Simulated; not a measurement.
`[NH2][Y]([OH])[F]` + H–F → `[OH][Y]([F])[F]` + NH₃ at 500 K and 1 bar (ligand exchange at a Y–N bond).

Computed with an electronic-structure code on PBE0-D4/def2-TZVP structures; ΔE is electronic, products minus reactants. CCSD(T)/CBS adds triple-zeta CCSD(T) − MP2 to the extrapolated MP2 energy (def2 sets, frozen cores). This one scheme is used for every species. def2 core potentials past Kr. For Y outer-core shells are correlated without core-valence functions, which leaves a few kJ/mol of doubt a bond. One conformer a species, not always the lowest.

```
            species  CCSD(T)/CBS energy (Eh)  H − E (kJ/mol)  S (J/(mol·K))
`[NH2][Y]([OH])[F]`               -269.91757           144.0          408.8
                H–F               -100.39570            39.4          188.7
  `[OH][Y]([F])[F]`               -313.85352            77.6          382.3
                NH₃                -56.50880           108.2          211.8
```

H − E and S are ideal-gas, rigid-rotor, harmonic terms from PBE0-D4/def2-TZVP, for one conformer and one mirror image of each species. 1 Eh = 2625.50 kJ/mol, R = 8.31446 J/(mol·K).

Question: By hand: ΔE, ΔH, ΔS and ΔG.

Answer: ΔE = (-313.85352) + (-56.50880) − (-269.91757) − (-100.39570) = -0.04905 Eh = -128.8 kJ/mol. Δ(H − E) = 77.6 + 108.2 − 144.0 − 39.4 = 2.4, so ΔH = -126.4 kJ/mol. ΔS = 382.3 + 211.8 − 408.8 − 188.7 = -3.4 J/(mol·K). ΔG = -126.4 − 500 × (-3.4)/1000 = -124.7 kJ/mol.

Question: By hand: the equilibrium constant, and the temperature at which ΔG would vanish if ΔH and ΔS stayed fixed.

Answer: log₁₀ K = −ΔG/(RT ln 10) = 13.0. ΔG = 0 at ΔH/ΔS = 37176 K, far beyond where these terms or the molecules hold.

The number of gas molecules stays the same, so ΔS is small and ΔH decides. A doubt of 5 kJ/mol in ΔE shifts log₁₀ K by 0.5 here. Other conformers and mirror images would add mixing entropy, several J/(mol·K) or more a flexible species. Modes under 60 cm⁻¹, often nearly free rotors, make the harmonic entropy too high. These are equilibria of isolated gas molecules and say nothing of rates. Largest T1 diagnostic: 0.015 (customary marks: 0.02 for closed shells, 0.045 for open ones).

Wall-clock times of runs on species here (2 to 7 atoms): PBE0-D4/def2-TZVP relaxation (4 runs), 0.76 to 54 s each; PBE0-D4/def2-TZVP vibrational analysis (4 runs), 1.2 s to 2.2 min each. They ran on 2 threads of AMD EPYC 7R13 (where recorded). Some hosts were shared, so the times are rough. The program was a development build.
